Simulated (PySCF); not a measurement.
Compound: C5H12Si.
SMILES with atom numbers: `[CH3:1][C@H:2]1[CH2:3][C@H:4]([SiH3:5])[CH2:6]1`

Structure used (PBE0-D3(BJ)/def2-SVP), in Å, numbered top down from 1:
```
atom  x, y, z in Å
C1    -2.5912   -0.1570    0.1898
C2    -1.0924   -0.2677    0.0263
C3    -0.3990    0.5500   -1.0833
C4     0.7630    0.8486   -0.1012
Si5    2.2854   -0.2368   -0.3287
C6    -0.1723    0.4182    1.0579
H7    -3.1211   -0.5739   -0.6816
H8    -2.9393   -0.7004    1.0829
H9    -2.8994    0.8960    0.2969
H10   -0.8061   -1.3288   -0.0692
H11   -0.9677    1.4637   -1.3225
H12   -0.1706    0.0349   -2.0309
H13    1.0972    1.8989   -0.0719
H14    1.8907   -1.6811   -0.3762
H15    3.2427   -0.0503    0.8068
H16    2.9887    0.0976   -1.6070
H17    0.2421   -0.2056    1.8670
H18   -0.6664    1.2883    1.5207
```

NICS is the negative of the GIAO shielding at a point without a nucleus: at the ring centre (0) and 1 Å above and below it (1); zz is the component along the ring normal. Level: GIAO KT3/pcSseg-1 (PySCF, non-relativistic, gas phase) on the PBE0-D3(BJ)/def2-SVP geometry, one conformer.

Ring bond lengths (Å): C2–C3 1.543, C3–C4 1.550, C4–C6 1.550, C6–C2 1.543.

Give the NICS values of each ring in ppm.

```
       ring                                            type  NICS(0)  NICS(1), two faces  NICS(1)zz, two faces  rms pucker (Å)  centre to ring atoms, mean (Å)
C2–C3–C4–C6  4-membered carbocycle; formal bonds all single     -1.6         -1.1 / -0.6             2.5 / 4.0            0.12                            1.09
```

What do they say, and how far can they be read as aromaticity?

- C2–C3–C4–C6: mean NICS(1)zz 3.3 ppm, deshielded. C2, C3, C4, C6 have four or more neighbours, and the NICS criterion for π rings isn't applied.

At the second NICS(1) probe listed for ring C2–C3–C4–C6, 1 Å off the ring, what do the in-plane components average?

The isotropic value is a third of the trace: (3 × -0.6 − (4.0))/2 = -2.9 ppm.

What are the shieldings of the ring atoms and their hydrogens in the same run (means over atoms taken as equivalent)?

```tsv
atoms	environment	σ isotropic (ppm)	principal values of the symmetric part, first atom (ppm)
C2	four-membered-ring carbon	148.5	130.8, 154.8, 159.9
C3 (×2)	four-membered-ring carbon	146.9	133.8, 137.6, 169.3
C4	sp3 carbon bound to silicon	168.4	152.8, 170.6, 181.8
H10	methine hydrogen	28.79	24.4, 30.5, 31.4
H11 (×2)	methylene hydrogen	29.38	26.8, 28.2, 33.1
H12 (×2)	methylene hydrogen	29.41	25.7, 27.9, 34.7
H13	methine hydrogen	29.72	25.1, 28.4, 35.7
```

How do the values depend on the level or the medium?

| level | NICS(0), C2–C3–C4–C6 | mean NICS(1)zz, C2–C3–C4–C6 |
| --- | --- | --- |
| KT3/pcSseg-1, gas | -1.6 | 3.3 |
| PBE0/pcSseg-1, gas | -2.1 | 2.8 |
| PBE0/pcSseg-1, IEF-PCM chloroform | -2.1 | 2.9 |
| PBE0/pcSseg-1, IEF-PCM water | -2.1 | 2.9 |

The geometry is the same throughout; the continuum's cavity takes Bondi-type radii × 1.2.

Wall time of the runs with 18 atoms in the input: PBE0/pcSseg-1 NMR shielding (3 runs), 27 to 32 s each; KT3/pcSseg-1 NMR shielding, 31 s. They ran on one thread of Arm Neoverse V1. This isn't a like-for-like benchmark. The hosts were shared with other jobs.
